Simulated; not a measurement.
Question: Method: scalar-relativistic Kohn-Sham, PBE, spin-unpolarised, spherical densities, finite nucleus; Fermi nuclear charge, rms radius of each element as measured or else 0.836 A^(1/3) + 0.57 fm; computed with a radial shooting solver on a logarithmic mesh with Libxc functionals. Response by self-consistent Sternheimer equations with the Hartree and adiabatic LDA kernel, the relativistic mass of each level held fixed and spin-orbit coupling left out. For heavy and open-shell atoms this level of theory can miss by tens of per cent. Estimate the static dipole polarisabilities of Zn ([Ar] 3d10 4s2) and Lr3+ ([Rn] 5f14) and the C6 coefficients of the three pairs.

Answer: alpha = 37.93 and 5.967 bohr^3; C6 = 274.1 (Zn-Zn), 79.69 (Zn-Lr3+), 40.86 (Lr3+-Lr3+) hartree bohr^6.

Time and hardware: of two timed runs behind this, the shorter took 1.2 s of wall time and the longer 3 s, on one thread (processor not recorded).
